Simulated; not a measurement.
Results of a calculation; reference values are marked as such.
All-electron atom: Am2+ in [Rn] 5f7. Code: a radial shooting solver on a logarithmic mesh with Libxc functionals. Model: Dirac Kohn-Sham, LDA (Slater exchange, VWN5 correlation), spin-unpolarised, spherical densities, point nucleus; open shells fill j = l - 1/2 first.

Normalised radial functions P(r) = r R(r) (large component), r in bohr:

r            5d3/2    6p1/2    7s1/2
0.0006225   0.0000   0.0088   0.0212
0.0007247   0.0000   0.0099   0.0233
0.0008504   0.0001   0.0114   0.0258
0.000998    0.0001   0.0130   0.0284
0.001162    0.0001   0.0149   0.0311
0.001363    0.0002   0.0172   0.0340
0.0016      0.0002   0.0199   0.0370
0.001863    0.0003   0.0229   0.0399
0.002186    0.0005   0.0267   0.0429
0.002565    0.0007   0.0311   0.0458
0.002986    0.0010   0.0361   0.0483
0.003504    0.0014   0.0423   0.0504
0.004112    0.0020   0.0497   0.0518
0.004787    0.0029   0.0579   0.0522
0.005618    0.0042   0.0679   0.0513
0.006593    0.0061   0.0795   0.0487
0.007675    0.0087   0.0920   0.0444
0.009007    0.0126   0.1066   0.0374
0.01057     0.0183   0.1224   0.0276
0.0123      0.0260   0.1380   0.0157
0.01444     0.0373   0.1540   0.0004
0.01695     0.0532   0.1680  -0.0171
0.01973     0.0738   0.1774  -0.0347
0.02315     0.1030   0.1803  -0.0528
0.02717     0.1414   0.1727  -0.0677
0.03163     0.1876   0.1524  -0.0763
0.03711     0.2467   0.1142  -0.0762
0.04355     0.3151   0.0576  -0.0639
0.0507      0.3844  -0.0115  -0.0398
0.0595      0.4532  -0.0938  -0.0027
0.06982     0.5041  -0.1733   0.0410
0.08129     0.5188  -0.2294   0.0798
0.09539     0.4790  -0.2480   0.1056
0.1119      0.3650  -0.2079   0.1039
0.1303      0.1823  -0.1102   0.0703
0.1529     -0.0748   0.0412   0.0051
0.1795     -0.3584   0.2042  -0.0729
0.2089     -0.5922   0.3182  -0.1320
0.2452     -0.7265   0.3411  -0.1489
0.2877     -0.6820   0.2341  -0.1021
0.3349     -0.4510   0.0267  -0.0061
0.3931     -0.0407  -0.2371   0.1137
0.4613      0.4528  -0.4473   0.1996
0.537       0.8874  -0.5087   0.2065
0.6302      1.1998  -0.3808   0.1189
0.7395      1.3006  -0.0798  -0.0400
0.8609      1.2064   0.2853  -0.2014
1.01        0.9708   0.6423  -0.3155
1.186       0.6838   0.8787  -0.3236
1.38        0.4336   0.9527  -0.2217
1.62        0.2349   0.8843  -0.0234
1.901       0.1099   0.7160   0.2176
2.213       0.0460   0.5206   0.4315
2.597       0.0154   0.3281   0.5901
3.047       0.0042   0.1799   0.6490
3.547       0.0010   0.0881   0.6099
4.163       0.0002   0.0350   0.4938
4.885       0.0000   0.0113   0.3445
5.687       0.0000   0.0031   0.2115
6.674       0.0000   0.0006   0.1070
7.832       0.0000   0.0001   0.0447
9.118       0.0000   0.0000   0.0159
10.7        0.0000   0.0000   0.0042

5d3/2: eigenvalue -129.76 eV, 2 radial nodes at r = 0.146, 0.398 bohr, <r> = 0.810 bohr, 90 % of the charge inside 1.18 bohr. 6p1/2: eigenvalue -44.702 eV, 4 radial nodes at r = 0.0495, 0.147, 0.341, 0.765 bohr, <r> = 1.55 bohr, 90 % of the charge inside 2.24 bohr. 7s1/2 (empty): eigenvalue -14.884 eV, 6 radial nodes at r = 0.0145, 0.0601, 0.155, 0.338, 0.713, 1.65 bohr, <r> = 3.40 bohr, 90 % of the charge inside 4.83 bohr.

The run behind this took 0.21 s of wall time on one thread (processor not recorded).
